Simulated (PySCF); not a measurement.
## Ionisation energy of Db⁸⁰⁺ by level of theory

Db⁸⁰⁺ [Ar] 3d7 (4F) → Db⁸¹⁺ [Ar] 3d6 (5D), as a difference of total energies. Computed with PySCF 2.14 in an even-tempered Gaussian basis (16 s from 29 bohr⁻², ratio 2.5; 13 p from 37 bohr⁻², ratio 2.5; 7 d from 37 bohr⁻², ratio 2.5; 4 f from 140 bohr⁻², ratio 2.7; 3 g from 210 bohr⁻², ratio 2.7), with the spin-free X2C one-electron Hamiltonian (Gaussian nucleus). Correlated levels: outer shells: [Ne] frozen; virtual orbitals above 40 to 60 times the deepest correlated orbital energy dropped. The calculations carry no spin-orbit coupling.

```tsv
method	ionisation energy (eV)
UHF	11176.2
LDA	11172.7
PBE	11175.3
PBE0	11176.1
r2SCAN	11178.7
B97-3	11176.1
M06-L	11178.2
MP2 (outer shells)	11177.4
SCS-MP2 (outer shells)	11177.6
```

Spin-orbit coupling is strong in these open shells (close to jj coupling). The scalar numbers leave it out and a first-order estimate fails, so it can dominate the gap to the real levels.

Breit and QED terms and the two-electron picture change are absent.

For comparison: 11040 ± 150 eV (theoretical estimate listed by NIST; NIST Atomic Spectra Database, ionization energies).
